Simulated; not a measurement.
The same hydrogenolysis along the group Al, Ga, In.

Isolated molecules relaxed with PBE0-D4/def2-TZVP; ΔE leaves out vibrations. CBS: MP2 limit from def2 TZ/QZ plus the TZ coupled-cluster correction, frozen cores. This one scheme is used for every species. DFT in def2-TZVPP. def2 core potentials past Kr. For Ga, In outer-core shells are correlated without core-valence functions, which leaves a few kJ/mol of doubt a bond. Scalar relativity is left out up to krypton. Each species was taken in one conformer, which may not be the lowest.

| reaction | PBE-D4 (kcal/mol) | ωB97M-V (kcal/mol) | B2PLYP (kcal/mol) | CCSD(T)/CBS(def2) (kcal/mol) |
| --- | --- | --- | --- | --- |
| `CC(C)[NH][AlH][F]` + H₂ → `[F][AlH2]` + `CC(C)N` | 18.6 | 18.3 | 18.1 | 18.9 |
| `CC(C)[NH][GaH][F]` + H₂ → `[F][GaH2]` + `CC(C)N` | 7.2 | 6.0 | 6.3 | 8.9 |
| `CC(C)[NH][InH][F]` + H₂ → `[F][InH2]` + `CC(C)N` | -0.9 | -2.2 | -1.8 | 1.5 |

Largest T1 diagnostic: 0.016, for `[F][InH2]`.

Wall-clock times of runs on species here: PBE0-D4/def2-TZVP vibrational analysis (5 runs), 0.15 s to 1.7 min each. They ran on 2 to 4 threads of Arm Neoverse V2 (where recorded). Some shared hosts; development build.
